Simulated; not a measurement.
A set of 12 reactions (redistribution), with CCSD(T)/CBS values in kJ/mol:

```tsv
reaction	ΔE
`N=C(F)[SiH](F)[SiH3]` + `[SiH3]P` → `F[SiH]([SiH3])P` + `N=C(F)[SiH3]`	5.3
`BSB(O)Cl` + `[AlH2][CH2]Cl` → `OB(Cl)CCl` + `B[S][AlH2]`	-89.1
`[CH3][AlH][B](C)F` + `BC=O` → `BB(C)F` + `[CH3][AlH][CH]=O`	-7.9
`BB(C)[SiH2]F` + `C[SiH](F)Cl` → `BB(C)Cl` + `C[SiH](F)[SiH2]F`	23.3
`O[Si@@H](Cl)[Si@@H](O)Cl` + `F[CH]1[S][GeH2]1` → `O[Si@H](Cl)[Si@H](F)Cl` + `O[CH]1[S][GeH2]1`	-34.1
`BB(C)[SiH2]F` + `CO[SiH](N)[SiH3]` → `BO[SiH](N)[SiH3]` + `CB(C)[SiH2]F`	-243.4
`[CH3][Al]([SiH3])[Br]` + `CO[SiH](N)F` → `[CH3][Al]([NH2])[Br]` + `CO[SiH](F)[SiH3]`	-6.8
`CC[SiH](O)[SiH3]` + `[SiH3]/C=C\CCl` → `O[SiH]([SiH3])CCl` + `CC/C=C/[SiH3]`	-10.5
`[F][In]([SH])[Br]` + `N[SiH](N)O[SiH3]` → `[SiH3][O][In]([SH])[Br]` + `N[SiH](N)F`	-22.8
`C#C[Se][SiH3]` + `[CH3][AlH][OH]` → `[SiH3][SeH]` + `C#C[O][AlH][CH3]`	44.7
`BB(C)[SiH2]F` + `CC(O)[SiH3]` → `CB(C)[SiH2]F` + `BC(O)[SiH3]`	-55.9
`[F][In]([F])[SiH3]` + `ClC[SiH2][SeH]` → `[F][In]([F])[SeH]` + `[SiH3][SiH2]CCl`	13.3
```

Computed with an electronic-structure code on PBE0-D4/def2-TZVP structures; ΔE is electronic, products minus reactants. CCSD(T)/CBS adds triple-zeta CCSD(T) − MP2 to the extrapolated MP2 energy (def2 sets, frozen cores). This one scheme is used for every species. Double bonds are as drawn, so ΔE can hold a change between cis and trans. DFT in def2-TZVPP. Elements past krypton have def2 core potentials. For Br, Ge, In, Se outer-core shells are correlated without core-valence functions, which leaves a few kJ/mol of doubt a bond. Scalar relativity is left out up to krypton. Each species was taken in one conformer, which may not be the lowest.

Task: Give the mean, mean absolute and largest difference (level minus CCSD(T)/CBS, kJ/mol) for: r2SCAN-D4, PBE0-D4, ωB97X-V, ωB97M-V, PBE, r2SCAN, PBE0, SCS-MP2/def2-TZVPP, CCSD/def2-TZVPP, CCSD(T)/def2-TZVPP, HF/def2-QZVPP, MP2/def2-QZVPP, SCS-MP2/def2-QZVPP, MP2/CBS(def2). (Best estimate.)

Result: The calculation gave: 
```csv
level,mean,mean absolute,largest
r2SCAN-D4,1.8,4.9,-14.3
PBE0-D4,1.5,4.6,-15.5
ωB97X-V,0.8,3.9,-13.9
ωB97M-V,0.9,3.6,-10.6
PBE,2.9,6.3,19.7
r2SCAN,1.7,4.8,-14.5
PBE0,1.1,4.4,-16.9
SCS-MP2/def2-TZVPP,-0.2,2.1,5.8
CCSD/def2-TZVPP,-0.2,1.8,-3.7
CCSD(T)/def2-TZVPP,0.2,1.2,2.9
HF/def2-QZVPP,-3.2,7.7,-24.0
MP2/def2-QZVPP,-0.4,3.3,-9.9
SCS-MP2/def2-QZVPP,-0.4,2.3,6.1
MP2/CBS(def2),-0.4,3.6,-10.0
```

The largest T1 diagnostic in the set is 0.021, for `BC=O` (customary mark 0.02).

CCSD(T)/CBS is a level of theory with its own doubt, and the functionals carry their triple-zeta basis error, so these figures describe this set and don't rank the functionals.

Wall times of runs on species here (5 to 15 atoms): PBE0-D4/def2-TZVPP single point (45 runs), 1.1 to 8.5 s each on 2 to 4 threads, plus one NVIDIA H100 GPU for 4 of the runs; B97M-V/def2-TZVPP single point (30 runs), 3.2 to 16 s each on 2 to 4 threads; MP2/def2-QZVPP single point (42 runs), 3.1 to 49 s each on 2 to 4 threads, plus one NVIDIA H100 GPU for 5 of the runs; PBE0-D4/def2-TZVP vibrational analysis (30 runs), 29 s to 3.7 min each on 2 to 4 threads. They ran on various AMD EPYC, Arm Neoverse and Intel Xeon processors (where recorded). Some hosts and some GPUs were shared, and the program was a development build.
